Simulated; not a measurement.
Results of a calculation; reference values are marked as such.
The gadolinium ion Gd+, configuration [Xe] 4f7 5d1 6s1. Code: a radial shooting solver on a logarithmic mesh with Libxc functionals. Model: scalar-relativistic Kohn-Sham, XLYP, spin-polarised, spherical densities, point nucleus; open shells are filled with parallel spins first (spin-orbit coupling, left out, can overturn this in heavy ions).

Local quantities along the radius. ELF = 1/(1 + alpha^2) is the electron localisation function; alpha = (tau - tau_W)/tau_unif compares the Pauli kinetic energy density with that of the uniform gas (summed over spins). tau is taken from the large components.

r (bohr)    ELF    alpha
0.001061  0.999  0.02391
0.001438  0.999  0.02488
0.001949  0.999  0.02682
0.002642  0.999  0.03022
0.00358   0.999  0.03602
0.004852  0.998  0.04607
0.006576  0.996  0.06452
0.008984  0.990   0.1027
0.01218   0.966   0.1863
0.0165    0.868   0.3903
0.02236   0.575   0.8604
0.03031   0.334    1.411
0.04108   0.432    1.147
0.05567   0.691   0.6692
0.07545   0.719   0.6247
0.1023    0.437    1.135
0.1386    0.391    1.249
0.1878    0.702   0.6515
0.2545    0.650   0.7336
0.345     0.227    1.846
0.4675    0.608   0.8036
0.6336    0.703   0.6502
0.8588    0.393    1.243
1.173     0.428    1.156
1.59      0.630   0.7662
2.155     0.387    1.258
2.92      0.235    1.806
3.958     0.466    1.071
5.364     0.442    1.123
7.27      0.095    3.089
9.853     0.002    24.34

On this mesh the ELF has minima near r = 0.030, 0.12, 0.34, 1.00, 2.9 bohr, which separate the shells, and maxima near 0.065 (0.74), 0.22 (0.74), 0.54 (0.73), 1.6 (0.63), 4.6 (0.52).

Timing: the calculation behind this took 0.32 s of wall time on one thread of Intel Xeon Platinum 8375C. The host was shared with other jobs, which can slow a run.
